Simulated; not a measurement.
Results of a calculation; reference values are marked as such.
Trend from Hf to Rn: ionisation energy by Delta-SCF between NIST ground configurations, and size. Code: a radial shooting solver on a logarithmic mesh with Libxc functionals. Model: Dirac Kohn-Sham, PBE, spin-unpolarised, spherical densities, finite nucleus; open shells are shared between the two j in proportion to 2j + 1; Fermi nuclear charge, rms radius of each element as measured or else 0.836 A^(1/3) + 0.57 fm.

species	configuration	IE (eV)	NIST (eV)	kind	-e(HOMO) (eV)	outermost	<r> outermost (bohr)	r at 0.001 e/bohr^3 (bohr)
Hf	[Xe] 4f14 5d2 6s2	6.502	6.825	exp.	2.520 (5d5/2)	6s1/2	3.45	4.99
Ta	[Xe] 4f14 5d3 6s2	8.469	7.550	exp.	3.369 (5d5/2)	6s1/2	3.30	4.89
W	[Xe] 4f14 5d4 6s2	8.886	7.864	exp.	4.203 (5d5/2)	6s1/2	3.18	4.79
Re	[Xe] 4f14 5d5 6s2	9.251	7.834	exp.	5.031 (5d5/2)	6s1/2	3.07	4.70
Os	[Xe] 4f14 5d6 6s2	9.581	8.438	exp.	5.857 (5d5/2)	6s1/2	2.98	4.61
Ir	[Xe] 4f14 5d7 6s2	9.884	8.967	exp.	6.336 (6s1/2)	6s1/2	2.90	4.53
Pt	[Xe] 4f14 5d9 6s1	9.204	8.959	exp.	5.650 (5d5/2)	6s1/2	2.93	4.36
Au	[Xe] 4f14 5d10 6s1	9.420	9.226	exp.	5.775 (6s1/2)	6s1/2	2.87	4.28
Hg	[Hg]	10.694	10.438	exp.	6.823 (6s1/2)	6s1/2	2.70	4.31
Tl	[Hg] 6p1	5.275	6.108	exp.	2.112 (6p3/2)	6p3/2	4.05	4.58
Pb	[Hg] 6p2	6.700	7.417	exp.	3.120 (6p3/2)	6p3/2	3.54	4.75
Bi	[Hg] 6p3	8.062	7.286	exp.	4.069 (6p3/2)	6p3/2	3.20	4.78
Po	[Hg] 6p4	9.389	8.418	exp.	4.988 (6p3/2)	6p3/2	2.95	4.74
At	[Hg] 6p5	10.700	9.318	exp.	5.893 (6p3/2)	6p3/2	2.76	4.67
Rn	[Rn]	12.009	10.749	exp.	6.791 (6p3/2)	6p3/2	2.60	4.58

Reference values: NIST Atomic Spectra Database (exp. = measured, semi-emp. = semi-empirical, theory = theoretical value adopted there). Spin polarisation and multiplet splitting are left out, so open shells lie too high by an amount that depends on their filling. Sharing an open shell by 2j + 1 raises it above the true ground level by a part of the spin-orbit splitting, which enters the differences from NIST.

Beside tabulated values, note that spin-unpolarised runs miss the spin-polarisation part of the exchange energy of open shells.

Cost: 30 timed runs behind this needed 0.2 to 0.25 s of wall time each (median 0.23 s), on one thread (processor not recorded).
